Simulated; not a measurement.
Tl, doublet (core potentials on Tl). Base run: B3LYP/def2-SV(P).

Geometry (Å):
```xyz
1

Tl     0.0000     0.0000     0.0000
```
Charge 0, spin multiplicity 2.
Orbitals are unrestricted.
All else is at the program's defaults.
Base energy -172.56293 Eh.

Variants of this job, named by their change:

```tsv
change	ΔE vs base (kcal/mol)	<S^2>
base	0.000	0.751
charge = -1; multiplicity = 1	14.91	0.000
charge = 2; multiplicity = 2	598.2	0.750
charge = 0; multiplicity = 4	143.2	3.752
charge = 1; multiplicity = 1	…	0.000
charge = 2; multiplicity = 2; reference = restricted open-shell	598.3	0.750
charge = 1; multiplicity = 3	295.5	2.001
charge = 0; multiplicity = 6	…	…
reference = restricted open-shell	0.238	0.750
```

### Question
Some entries are withheld; supply them.

### Answer

- charge = 1; multiplicity = 1, ΔE vs base (kcal/mol): 126.5
- charge = 0; multiplicity = 6, ΔE vs base (kcal/mol): 480.4
- charge = 0; multiplicity = 6, <S^2>: 8.751

All states are at the same geometry, so the differences are vertical. Another spin state of an ion may lie lower. Anions depend strongly on diffuse functions, and one that lies above the neutral species isn't bound at this level. A row whose <S^2> is well above S(S+1) is a mixture of spin states.
